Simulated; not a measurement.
Candidate structures and what became of them. Tert-butanol, drawn as CC(C)(C)O. Multiplicity 1 throughout.

Start A:

```xyz
15

C     -0.1633    -1.3718    -0.4277
C     -0.1046     0.0095     0.2371
C     -0.6156     1.0786    -0.7366
C      1.3246     0.3270     0.6764
O     -0.8875     0.0137     1.4213
H      0.4758    -1.3975    -1.3060
H      0.1703    -2.1338     0.2726
H     -1.1820    -1.6056    -0.7337
H     -0.5745     2.0588    -0.2664
H     -0.0077     1.0941    -1.6367
H     -1.6482     0.8749    -1.0201
H      1.6779    -0.4129     1.3882
H      1.3549     1.3117     1.1348
H      1.9809     0.3341    -0.1898
H     -1.8015    -0.1811     1.1870
```
Charge 0, spin multiplicity 1.

Level of theory: PBE-D3(BJ)/def2-TZVP, restricted.

```tsv
	start	first stationary point	final structure	point group; torsions C1-C2-C3-H9, C1-C2-C4-H12 (°)	ΔE (kcal/mol)
A	torsions set: C1-C2-C3-H9 = 180 deg, C1-C2-C4-H12 = -60 deg	minimum	same bonds	Cs; 178, -58	0.0
B	flat 2D drawing taken as the geometry	minimum of the loosely bound pieces	complex of C4H8O + H2 (closest contact H···H 2.9 Å), C=C(O)CC.[H][H]	C1	32.0
C	torsions set: C1-C2-C3-H9 = 60 deg, C1-C2-C4-H12 = 90 deg	minimum	same bonds	Cs; 58, 62	0.0
D	reference geometry (rough xTB geometry)	minimum	same bonds	Cs; 178, 62	0.0
E	torsions set: C1-C2-C3-H9 = 180 deg, C1-C2-C4-H12 = 180 deg	minimum	same bonds	Cs; 178, -178	0.0
```

ΔE is the electronic energy of the final structure above the lowest one found. Bonds are judged by distance (1.2 times the sum of covalent radii, 1.32 for bridging hydrogen, 1.5 where pieces are held stiffly; atoms across a flat four-ring of two O, N, S or halogen bridges, and doubly bridged s-block atoms, are not joined). An optimiser finds the nearest stationary point, so a lower structure may exist.
B: The run left the plane of its flat start without a push: numerical noise or an electronic solution of lower symmetry broke it.
B: Distances between the pieces and their soft modes are only loosely converged.
